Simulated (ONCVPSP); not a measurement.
**No (Z = 102): excitation energies, all-electron against ONCV**

No (Z = 102), optimised norm-conserving Vanderbilt (ONCV), made with ONCVPSP 4.0.1 (PBEsol, scalar-relativistic). Core [Xe] 4f14 5d10, reference 5f14 6s2 6p6 7s2. Waves: 6s+7s: rc 2.10 bohr, ncon 3, nbas 6, qcut 7.4 1/bohr, 2 projectors; 6p: rc 2.40 bohr, ncon 4, nbas 8, qcut 6.6 1/bohr, 2 projectors, debl 2.6 Ha; d scattering state at 0.03 Ha: rc 2.50 bohr, ncon 4, nbas 7, qcut 3.3 1/bohr, 2 projectors, debl 3.6 Ha; 5f: rc 0.85 bohr, ncon 4, nbas 8, qcut 12.5 1/bohr, 2 projectors, debl 3.3 Ha. Local part: polynomial inside 0.65 bohr (lpopt 5, dvloc0 3 Ha). Core correction: polynomial model core, fcfact 0.45.

In the d channel the program set the typed energies aside and used 0.050, 3.650 Ha.

Energies are relative to the spin-unpolarised reference configuration 5f14 6s2 6p6 7s2; without spin polarisation the order of configurations can differ from experiment.

```tsv
valence configuration	charge	ΔE all-electron (eV)	error AE − PS (meV)
5f13 6s2 6p6 7s0	+3	48.481	+63
5f14 6s2 6p5 7s2	+1	30.956	-87
```

Task: What are ΔE and the potential's error for 5f14 6s2 6p6 7s1?

Result: ΔE = 6.902 eV all-electron; the error (AE − PS) is -5.2 meV.

Task: What are ΔE and the potential's error for 5f14 6s2 6p6 7s0?

Result: ΔE = 19.743 eV all-electron; the error (AE − PS) is -14 meV.

Levels in the configuration 5f14 6s2 6p6 7s1:

| level | all-electron (eV) | pseudo (eV) |
| --- | --- | --- |
| 5f | -12.841 | -12.832 |
| 6s | -71.187 | -71.180 |
| 6p | -32.735 | -32.729 |
| 7s | -9.777 | -9.777 |

Note: ghosts flagged at negative energy: s at -1078.7 eV, s at -34.4 eV, p at -611.7 eV, d at -182.6 eV; GHOST(+) flagged for p at 150.1 eV. A true bound ghost makes a file unfit for plane-wave use.

The ONCVPSP run behind this needed 6.7 s on one thread (processor not recorded).
